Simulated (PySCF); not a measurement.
**Telling isomers of C4H4FNO2 apart by NMR**

PySCF calculation with shielding tensors at PBE0/pcSseg-1 (GIAO) and structure optimised with GFN2-xTB; a single conformation, fast rotation and ring inversion assumed for equivalent nuclei, gas phase, relativity neglected.

Referencing at the same level of theory: 1H and 13C against TMS. Splittings of carbon signals by F and P are missing where no couplings were computed. Where no couplings were computed, multiplicities follow the n + 1 count of equivalent neighbours, and m marks all less simple cases (inequivalent or close neighbours, rings, F or P nearby). Shifts are as computed. Against solution values, carbons near 30 ppm lie about +3 ppm off and those near 130 ppm about +5 ppm. Of 1211 compounds with measured shifts, 218 miss one by over three times the rms of a fit or turn the order of signals round; such compounds aren't used in these exercises. OH and NH positions are gas-phase values without hydrogen bonding to other molecules.

(1) Tabulate the signals of `OCc1ncc(F)o1`, `COC(=O)[C@H](F)C#N` and their relative energies.

(2) What is the quickest way to tell OCc1ncc(F)o1 from COC(=O)[C@H](F)C#N?

## Answers

(1) 
| SMILES | carbon types | δC | δH | E rel. (kcal/mol) |
| --- | --- | --- | --- | --- |
| OCc1ncc(F)o1 | 2×C 1×CH 1×CH2 | 169.3, 159.7, 107.4, 61.9 | 6.67 (m, 1H), 4.97 (s, 2H), 2.05 (br s, 1H) | 0.0 |
| COC(=O)[C@H](F)C#N | 2×C 1×CH 1×CH3 | 169.6, 118.0, 79.8, 54.3 | 5.46 (m, 1H), 4.23 (s, 3H) | 0.6 |

Energies are electronic energies at PBE0/pcSseg-1 on these geometries, without zero-point or thermal terms, each for the one conformer computed, which needn't be the lowest.

(2) Both give the same number of carbon signals, but DEPT or the intensities differ. The first has an sp3 CH2 bonded to O, on an aromatic ring at 61.9 ppm, the second a methyl carbon bonded to O (CH3) at 54.3 ppm. Their most deshielded carbons lie at 169.3 and 169.6 ppm. In the proton spectra the most deshielded non-exchanging signals are 6.67 (m, 1H) and 5.46 (m, 1H).

Cost: of two timed runs behind this (PBE0/pcSseg-1 NMR shielding; inputs of 12 atoms), the shorter took 40 s of wall time and the longer 50 s, on one thread of Intel Xeon at 2.7 GHz (where recorded). Some hosts were shared, so the times are rough.
